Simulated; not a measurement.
The seaborgium ion Sg2+, configuration [Rn] 5f14 6d3 7s1.

Method: Dirac Kohn-Sham, LDA (Slater exchange, Perdew-Wang correlation), spin-unpolarised, spherical densities, finite nucleus; open shells are shared between the two j in proportion to 2j + 1; Fermi nuclear charge, rms radius 5.97 fm (estimated from 0.836 A^(1/3) + 0.57 fm); computed with a radial shooting solver on a logarithmic mesh with Libxc functionals.

Energy parts (eV):
total: -1108186.41
kinetic: 1494027.23
electron-nucleus: -2986665.15
Hartree: 401012.00
exchange-correlation: -16560.49

Orbitals (lengths in bohr, moments of r in powers of bohr):
orbital	occ.	eigenvalue (eV)	<r^4>	small-component weight
1s1/2	2	-165017.8	8.846e-08	1.79e-01
2s1/2	2	-32668.28	0.00001103	4.35e-02
2p1/2	2	-31746.95	5.931e-06	4.40e-02
2p3/2	4	-23784.75	0.00001510	3.45e-02
3s1/2	2	-8620.571	0.0003939	1.52e-02
3p1/2	2	-8178.060	0.0003222	1.53e-02
3p3/2	4	-6277.600	0.0006326	1.24e-02
3d3/2	4	-5580.179	0.0003854	1.24e-02
3d5/2	6	-5233.414	0.0004607	1.17e-02
4s1/2	2	-2389.324	0.007515	5.83e-03
4p1/2	2	-2177.456	0.007336	5.74e-03
4p3/2	4	-1648.055	0.01322	4.66e-03
4d3/2	4	-1315.039	0.01281	4.44e-03
4d5/2	6	-1224.777	0.01486	4.20e-03
4f5/2	6	-785.9128	0.01286	3.85e-03
4f7/2	8	-760.0035	0.01378	3.76e-03
5s1/2	2	-593.2151	0.1148	2.13e-03
5p1/2	2	-501.7242	0.1285	2.02e-03
5p3/2	4	-356.5349	0.2346	1.59e-03
5d3/2	4	-222.8164	0.3351	1.35e-03
5d5/2	6	-201.7322	0.3961	1.26e-03
5f5/2	6	-49.5985	1.366	8.03e-04
5f7/2	8	-45.8826	1.550	7.66e-04
6s1/2	2	-108.3069	2.440	5.56e-04
6p1/2	2	-78.5747	3.569	4.66e-04
6p3/2	4	-53.1907	7.913	3.15e-04
6d3/2	1.2	-21.5451	34.34	1.56e-04
6d5/2	1.8	-19.7921	43.52	1.37e-04
7s1/2	1	-22.0799	89.31	9.16e-05

The highest occupied level is 6d5/2 at -19.792 eV. The density falls to 0.001 e/bohr^3 at r = 4.08 bohr.

Time and hardware: the run behind this took 0.11 s (wall time) on one thread (processor not recorded).
